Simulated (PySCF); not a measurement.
Species: C5H10F2OSi.
Geometry (PBE0-D3(BJ)/def2-SVP, Å), atoms numbered from 1 in this order:
```xyz
19
C5H10F2OSi angstrom
F      2.4435    0.7345   -1.2301
C      2.2852    0.6154    0.1128
F      3.1920   -0.3031    0.5333
C      0.8842    0.1793    0.4499
C      0.5693   -1.2377   -0.0607
O     -0.6792   -1.7031    0.3696
C     -1.7888   -1.1232   -0.2641
C     -2.0375    0.3283    0.1546
Si    -0.4859    1.3515   -0.1532
H      2.5545    1.5830    0.5734
H      0.8097    0.1549    1.5519
H      0.6372   -1.2603   -1.1676
H      1.3200   -1.9425    0.3256
H     -2.6513   -1.7532    0.0034
H     -1.6713   -1.1835   -1.3665
H     -2.2883    0.3626    1.2281
H     -2.9003    0.7392   -0.3944
H     -0.4652    2.6466    0.5947
H     -0.3228    1.6268   -1.6128
```

Level: PBE0/pcSseg-1 in PySCF, non-relativistic, on one gas-phase PBE0-D3(BJ)/def2-SVP geometry that isn't relaxed in the solvent. The solvent is an IEF-PCM continuum (Bondi radii, 1.10 Å for H, scaled by 1.2). The model holds no explicit solvent molecules, cavitation or dispersion.

Gas phase at PBE0/pcSseg-1: HOMO -7.60 eV, LUMO 0.76 eV, dipole 2.37 D.

Q: What does the continuum do to the energy, the frontier levels and the dipole at PBE0/pcSseg-1 in tetrahydrofuran and methanol?

A: 
```csv
solvent,ε,E(solvent) − E(gas) (kJ/mol),polarisation term (kJ/mol),distortion of the solute (kJ/mol),HOMO (eV),LUMO (eV),dipole (D)
tetrahydrofuran,7.426,-17.82,-19.62,1.80,-7.50,1.03,2.84
methanol,32.61,-21.33,-23.97,2.64,-7.50,1.08,2.94
```

The polarisation term is half the interaction of the solute with the surface charges that it induces; the rest is the cost of distorting the solute's density. The sum is the electrostatic part of solvation alone. From tetrahydrofuran to methanol the lowering changes by a factor 1.20, Onsager's factor (ε − 1)/(2ε + 1) by 1.18 and ε itself by 4.4.

Q: Which radius a makes the point-dipole formula ΔE = −[(ε − 1)/(2ε + 1)]·μ²/a³ give the value in methanol, with the gas-phase dipole?

A: μ = 0.932 au and |ΔE| = 0.00812 Eh give a = 1.96 Å; the farthest nucleus lies 3.28 Å from the centroid of the nuclei, so such a sphere wouldn't even hold the nuclei. The formula assumes a rigid point dipole at the centre of a sphere.

Q: Give the dipole vector in the frame of the coordinates (D, pointing from negative to positive charge), gas and methanol.

A: Gas (-1.91, 1.32, 0.45), solvent (-2.27, 1.76, 0.60). Its length changes by +24 % and its direction by 3°.

Q: Which Hirshfeld charges (PBE0/pcSseg-1) respond most in methanol (means over atoms taken as equivalent)?

A: 
```csv
atoms,environment,gas (e),solvent (e),change
O6,cyclic ether oxygen,-0.141,-0.158,-0.017
H10,methine hydrogen,+0.047,+0.060,+0.013
F1,fluorine of a CF2 group,-0.100,-0.111,-0.011
F3,fluorine of a CF2 group,-0.102,-0.113,-0.011
H11,methine hydrogen,+0.044,+0.052,+0.008
H17,methylene hydrogen,+0.046,+0.053,+0.007
```

Q: How do the nuclear quadrupole coupling constants eQVzz/h respond in methanol?

A: 
```tsv
nucleus	Q (barn)	gas (MHz)	solvent (MHz)	η gas	η solvent
17O at O6	-0.0256	-12.11	-11.95	0.92	0.93
```

Run times: 3 timed runs behind this (PBE0/pcSseg-1 NMR shielding; inputs of 19 atoms) needed 92 s to 1.7 min of wall time each, on one thread of Intel Xeon at 2.5 GHz. The hosts were shared with other jobs.
